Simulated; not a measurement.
Problem. Charge is removed step by step from the 3p3/2 level of neutral praseodymium, starting from [Ne] 3s2 3p(1/2: 2, 3/2: 4) 3d10 4s2 4p6 4d10 4f3 5s2 5p6 6s2. Level of theory: Dirac Kohn-Sham, PBE, spin-unpolarised, spherical densities, finite nucleus; open shells fill j = l - 1/2 first; Fermi nuclear charge, rms radius 4.8919 fm (a radial shooting solver on a logarithmic mesh with Libxc functionals). At the starting occupation the eigenvalue is -1196.7 eV. Estimate the energy to remove one whole electron from this level, the eigenvalue at the end, and how far E(n) bends from a straight line.

Solution. Delta-SCF 1218.5 eV; final eigenvalue -1241.3 eV; the deviation from the straight line is -5.590 eV at 0.5 electron removed, the largest on the grid computed. Slater's transition state (half an electron removed) gives 1218.3 eV. Integrating minus the eigenvalue over the occupation (Janak's theorem) gives 1218.5 eV. The mean slope of the eigenvalue, de/dn, is 44.6 eV per electron.

Run times: 11 timed runs behind this took 0.13 to 0.17 s of wall time each (median 0.14 s), on one thread (processor not recorded).
